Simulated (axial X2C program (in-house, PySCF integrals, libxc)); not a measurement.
Worked dissociation energy of TsN⁺: PBE0, scalar-relativistic

Computed with an axial X2C code built on PySCF integrals. Spin-free means the one-electron spin-free X2C Hamiltonian. Basis: Ts dyall-cv3z [14s16p11d8f1g], N dyall-av3z [7s7p3d2f] (cores contracted in-house); Gaussian nuclei, density fitting, unrestricted open shells. Masses: Ts 294 u (mass number), N 14.003 u.

Molecular state: M_S = 1/2, Λ = 1 (beyond evenly filled blocks: π+α).

```
E(Ts+) (2M_S = 2, M_L = 0) : -53050.298250 hartree
E(N) (2M_S = 3, M_L = 0)   : -54.576345 hartree
E(TsN⁺) at Re              : -53104.933558 hartree
ωe                         : 523.3 cm⁻¹
ωexe                       : 4.07 cm⁻¹
```

Question: Work out De and D0.

Answer: De = -53050.298250 + (-54.576345) − (-53104.933558) = 0.05896 hartree = 1.604 eV. The zero-point energy is ωe/2 − ωexe/4 = 261 cm⁻¹ = 0.032 eV, so D0 = 1.572 eV.

Occupations by symmetry block were frozen at the best pattern of an incomplete PBE0 search. De is counted from the lowest determinant-based energies of the atoms at the same level, without counterpoise correction. PBE0 can misorder states that lie within some tenths of an eV, so this need not be the ground state of the molecule. The nearest other spin-free determinant of the search, M_S = 3/2, Λ = 1, lies 0.49 eV up at the distance of the search. Without a current term, density functionals place determinants with orbital angular momentum somewhat too high. The determinant is spin-polarised beyond a pure state at some levels (its spin-free form has ⟨S²⟩ too high), which makes Re and μ there less reliable. Spin–orbit coupling changes these values markedly for this molecule (Re by over 0.02 Å or De by over 0.25 eV), so the spin-free numbers are a model. Spin-free De lacks the spin–orbit lowering of the heavy p-block atom, a tenth of an eV or more for 4p and 5p, up to an eV for 6p and one to two eV for 7p atoms, less what an open-shell molecule gains itself.

Each atomic determinant is the lowest at this level and need not be a pure term. Totals compare only within one Hamiltonian and basis.

The run behind this (2 atoms in its input) took 18 s of wall time on one thread of Arm Neoverse N1. The host was shared with other jobs, which can slow a run.
